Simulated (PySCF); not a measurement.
Spectra and structures to be paired. Method used: TDDFT wB97X-D/def2-SVPD, vertical, gas phase, core orbitals frozen in the response in PySCF 2.14.0, density-fitted response routines. Geometries: PBE0-D3(BJ)/def2-SVP; one conformer of each isolated species. Triplets are in the Tamm–Dancoff approximation. Relativistic effects are left out although some hold elements past zinc.

A. `C#CCCN`
B. `P->B(Cl)(Cl)Cl`
C. `C[N+]#[C-]->[Cu][OH]`
D. `C=C[C@H]1CN1`
E. `[Br][GeH2][CH]1CCC1`

Lowest singlet levels (six at most, fewer where fewer were computed) with oscillator strengths:

1. 189 nm (f 0.000); 185 nm (f 0.006); 181 nm (f 0.002); 180 nm (f 0.003); 163 nm (f 0.005); 160 nm (f 0.044); T1 5.47 eV
2. 194 nm (f 0.191); 176 nm (f 0.032); 166 nm (f 0.013); 164 nm (f 0.144); 158 nm (f 0.017); 154 nm (f 0.037); T1 4.35 eV
3. 290 nm (f 0.000); 281 nm (f 0.031); 279 nm (f 0.030); 264 nm (f 0.045); 243 nm (f 0.001); 235 nm (f 0.000 summed over 2 states); T1 4.08 eV
4. 196 nm (f 0.022); 193 nm (f 0.019); 169 nm (f 0.002); 163 nm (f 0.011); 159 nm (f 0.001); 156 nm (f 0.030); T1 5.94 eV
5. 170 nm (f 0.021); 170 nm (f 0.021); 168 nm (f 0.005); 167 nm (f 0.007); 166 nm (f 0.022); 165 nm (f 0.012); T1 6.67 eV

Question: Match each spectrum to its molecule.

Answer: 1 = A, 2 = D, 3 = C, 4 = E, 5 = B.
- A: S1 at 6.57 eV, HOMO-1→LUMO+1 (32%), HOMO-1→LUMO (20%), HOMO-1→LUMO+4 (18%); Löwdin shares by element: HOMO nitrogen 60%, carbon 13% or more, hydrogen 12% or more; LUMO carbon 58% (atoms not listed hold the other 42%); HOMO -8.94 and LUMO 2.28 eV.
- B: S1 at 7.27 eV, HOMO-1→LUMO+1 (80%); Löwdin shares by element: HOMO chlorine 100%; LUMO hydrogen 25% or more, boron 23%, phosphorus 22% (atoms not listed hold the other 31%); HOMO -10.14 and LUMO 1.26 eV; point group C3v.
- C: S1 at 4.28 eV, HOMO→LUMO (86%), HOMO-6→LUMO (10%); for S1 the Löwdin share of copper is 21% in HOMO and 29% in LUMO; HOMO -8.09 and LUMO 0.68 eV.
- D: S1 at 6.38 eV, HOMO→LUMO (95%); Löwdin shares by element: HOMO carbon 43% or more, nitrogen 32% (atoms not listed hold the other 25%); LUMO carbon 73% or more, hydrogen 6% or more (atoms not listed hold the other 21%); HOMO -8.82 and LUMO 1.75 eV.
- E: S1 at 6.32 eV, HOMO→LUMO (86%); Löwdin shares by element: HOMO bromine 41%, carbon 22% or more, germanium 13% (atoms not listed hold the other 24%); LUMO bromine 37%, germanium 31%, hydrogen 19% or more; HOMO -9.62 and LUMO 1.18 eV.
D and E have S1 within 0.07 eV of each other; their strongest listed levels stand at 6.38 eV (f 0.191) and 7.97 eV (f 0.030).

Run times: 5 timed runs behind this (TDDFT wB97X-D/def2-SVPD; inputs of 8 to 15 atoms) took 9.5 s to 6.5 min of wall time each (median 36 s), on one thread of various AMD EPYC, Arm Neoverse and Intel Xeon processors (where recorded). Some hosts were shared with other jobs, which can slow a run.
